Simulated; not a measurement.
`FC(F)[SiH2][SiH3]` + `OC[SiH2]S` → `[SiH3]OC[SiH2]S` + `FC(F)[SiH3]`  (cleavage of the Si–Si bond)

Isolated molecules relaxed with PBE0-D4/def2-TZVP; ΔE leaves out vibrations. CBS: MP2 limit from def2 TZ/QZ plus the TZ coupled-cluster correction, frozen cores. Functionals use def2-TZVPP. One conformer a species, not always the lowest.

`FC(F)[SiH2][SiH3]`:

Cartesian coordinates in Å:
```
F 1.238 -1.795 -0.624
C 0.634 -0.822 -1.369
F -0.583 -1.307 -1.759
Si 0.401 0.771 -0.312
Si -0.903 0.275 1.565
H 1.235 -0.688 -2.276
H -0.242 1.784 -1.189
H 1.760 1.247 0.060
H -0.231 -0.763 2.388
H -2.240 -0.211 1.139
H -1.069 1.509 2.378
```

`OC[SiH2]S`:

Z-matrix (Å, degrees):
```
C
Si 1 1.886
O 1 1.420 2 107.3
H 1 1.100 2 109.2 3 121.3
H 1 1.098 2 109.0 3 -121.3
S 2 2.134 1 109.7 3 58.2
H 2 1.486 1 109.2 3 -64.7
H 2 1.486 1 110.1 3 175.0
H 3 0.960 1 109.0 2 -177.0
H 6 1.346 2 92.2 1 -48.3
```

`[SiH3]OC[SiH2]S`:

```xyz
13

Si   -0.225    0.310    2.250
O    -0.005   -0.255    0.718
C    -0.492    0.464   -0.408
Si    0.004   -0.494   -1.957
S     2.123   -0.721   -2.017
H    -1.677    0.425    2.560
H     0.393    1.655    2.402
H     0.424   -0.669    3.151
H    -0.067    1.477   -0.442
H    -1.585    0.569   -0.364
H    -0.368    0.267   -3.178
H    -0.691   -1.806   -1.947
H     2.165   -1.220   -0.768
```

`FC(F)[SiH3]`:

Cartesian coordinates in Å:
```
F -0.171 -1.796 -0.620
C 0.015 -0.882 0.378
F 1.248 -1.113 0.918
Si -0.072 0.899 -0.333
H -0.726 -1.098 1.158
H -1.421 1.097 -0.917
H 0.980 1.040 -1.367
H 0.147 1.852 0.783
```

| species | PBE0-D4 energy (Eh) |
| --- | --- |
| `FC(F)[SiH2][SiH3]` | -820.01069 |
| `OC[SiH2]S` | -804.32701 |
| `[SiH3]OC[SiH2]S` | -1094.93859 |
| `FC(F)[SiH3]` | -529.42431 |

Work out ΔE.

ΔE = (-1094.93859) + (-529.42431) − (-820.01069) − (-804.32701) = -0.02520 Eh = -0.69 eV. CCSD(T)/CBS gives -0.87 eV.

Largest T1 diagnostic among the species: 0.013.

In def2-TZVPP, CCSD(T) changes the Hartree–Fock value by +0.21 eV (the triples alone add +0.02 eV) and MP2 changes it by +0.13 eV. From PBE to PBE0 (25 % exact exchange), in def2-TZVPP and without D4, ΔE moves by −0.06 eV.

Wall-clock times of runs on species here (8 to 13 atoms): PBE0-D4/def2-TZVPP single point (4 runs), 2.2 to 6 s each; PBE0-D4/def2-TZVP relaxation (4 runs), 16 to 72 s each; PBE0-D4/def2-TZVP vibrational analysis (3 runs), 77 s to 4.9 min each; CCSD(T)/def2-TZVPP single point (4 runs), 49 s to 7.1 min each. They ran on 2 to 4 threads of AMD EPYC 7B13 or Arm Neoverse V1 (where recorded). Some hosts were shared with other jobs. The program was a development build.
